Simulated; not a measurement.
Two members of one family (Series W(NH)2X2), computed with an electronic-structure code in the gas phase; def2 core potentials for W, no spin–orbit coupling. The two geometries come from different levels. Names give formal oxidation states. A dash marks a value that wasn't run or was left out as unsound. The structures are stationary points that may keep the symmetry of their start.

First: W(NH)2(OMe)2 (singlet, charge 0, PBE-D4/def2-SVP geometry).

Cartesian coordinates in Å:
```
W -0.2218 0.0168 -0.0770
N -1.8185 -0.1688 0.6674
H -2.8382 -0.1961 0.7265
N -0.4308 0.4344 -1.7866
H -0.9496 0.6488 -2.6415
O 0.7272 -1.6285 0.0413
C 0.6645 -2.9358 -0.4703
H 0.6457 -2.9352 -1.5841
H -0.2418 -3.4690 -0.1025
H 1.5614 -3.5003 -0.1352
O 0.7152 1.4227 0.8012
C 0.5702 2.7925 1.0786
H 0.5228 3.3915 0.1411
H 1.4455 3.1380 1.6701
H -0.3516 2.9892 1.6710
```

```
                 level  HOMO (eV)  LUMO (eV)  gap (eV)  vertical IE (eV)  vertical triplet (eV)
       PBE-D4/def2-SVP      -5.63      -1.43      4.20                 –                      –
      PBE-D4/def2-TZVP      -5.72      -1.57      4.15              8.46                   3.97
  r2SCANh-D4/def2-TZVP      -6.50      -1.18      5.32              8.68                      –
     PBE0-D4/def2-TZVP      -7.05      -0.80      6.25              8.79                   3.91
CAM-B3LYP-D4/def2-TZVP      -8.37       0.25      8.63                 –                      –
```

Metal–donor distances: 2 × N 1.77 Å, 2 × O 1.90 Å.

Second: W(NH)2(CH2SiH3)2 (singlet, charge 0, r2SCAN-D4/def2-SVP geometry).

Cartesian coordinates in Å:
```
W 0.1788 -0.0597 0.1315
N -0.1777 -1.3264 1.3051
H 0.0660 -1.9644 2.0590
N 1.8429 0.5158 0.1798
H 2.7949 0.5243 0.5405
C -1.0728 1.5858 0.5902
Si -0.9204 2.3625 2.2969
H -0.8695 2.3656 -0.1706
H -2.1160 1.2313 0.4640
H -1.2629 1.3663 3.3556
H 0.4723 2.8513 2.5320
H -1.8478 3.5314 2.4447
C -0.1483 -0.8824 -1.7926
Si 0.8492 -2.3990 -2.2868
H -1.2245 -1.1472 -1.8409
H 0.0495 -0.0751 -2.5257
H 2.3138 -2.1116 -2.2208
H 0.5445 -3.5421 -1.3744
H 0.5279 -2.8263 -3.6874
```

**Question.** Estimate the same table for the second.

**Answer.** 
```tsv
level	HOMO (eV)	LUMO (eV)	gap (eV)	vertical IE (eV)	vertical triplet (eV)
PBE-D4/def2-SVP	-6.13	-2.38	3.75	–	–
PBE-D4/def2-TZVP	-6.22	-2.50	3.72	8.56	3.62
r2SCANh-D4/def2-TZVP	-6.91	-2.06	4.84	8.81	–
PBE0-D4/def2-TZVP	-7.42	-1.69	5.72	8.95	3.77
CAM-B3LYP-D4/def2-TZVP	-8.74	-0.65	8.09	–	–
```

Metal–donor distances: 2 × N 1.76 Å, 2 × C 2.12 Å.

Wall-clock times: PBE-D4/def2-SVP single point (2 runs, 15 to 19 atoms), 1.8 to 3.4 s each; PBE-D4/def2-TZVP single point (6 runs, 15 to 19 atoms), 3.1 to 14 s each; CAM-B3LYP-D4/def2-TZVP single point (2 runs, 15 to 19 atoms), 6 to 12 s each; PBE-D4/def2-SVP relaxation (15 atoms), 12 s; PBE0-D4/def2-TZVP single point (6 runs, 15 to 19 atoms), 5.5 s to 2.2 min each; r2SCANh-D4/def2-TZVP single point (4 runs, 15 to 19 atoms), 11 to 47 s each; r2SCAN-D4/def2-SVP relaxation (19 atoms), 45 s. They ran on 4 threads of Arm Neoverse V1 or Arm Neoverse V2. Launch command of the longest: `dft run in.yaml --threads 4 --pin off --events-out ev --progress --plain --max-ram 4787MiB`. This isn't a like-for-like benchmark. The hosts were shared, so the times are rough. The program was a development build.
